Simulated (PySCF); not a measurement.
All of these have the formula C8H12. Method: TDDFT B3LYP/def2-SVPD, vertical, gas phase, core orbitals frozen in the response (PySCF). Geometries: PBE0-D3(BJ)/def2-SVP; one conformer of each isolated species. Triplets are in the Tamm–Dancoff approximation.

Task: Rank by computed HOMO–LUMO gap, lowest first.
A. `C=C(/C=C/C)C1CC1`
B. `C1=C\CC/C=C\CC/1`
C. `C#CC1CCCCC1`
D. `C1=C(C)[C@@H]2C[C@H]1CC2`

Result: A (5.35 eV), B (6.39 eV), D (6.61 eV), C (7.75 eV).

```
                SMILES  gap (eV)  α (au)  HOMO (eV)  LUMO (eV)  f (S1)  first f ≥ 0.01 (nm)      S1 mainly
      C=C(/C=C/C)C1CC1      5.35   101.2      -6.18      -0.83   0.561                  228      H→L (95%)
      C1=C\CC/C=C\CC/1      6.39    92.6      -6.52      -0.13   0.000                  208      H→L (95%)
CC1=C[C@@H]2CC[C@H]1C2      6.61    88.9      -6.29       0.32   0.009                  198    H→L+1 (97%)
           C#CC1CCCCC1      7.75    92.3      -7.33       0.42   0.000                  176  H-1→L+3 (31%)
```

H and L stand for HOMO and LUMO.

Timing: 4 timed runs behind this (TDDFT B3LYP/def2-SVPD; inputs of 20 atoms) took 74 s to 4 min of wall time each, on one thread (processor not recorded).
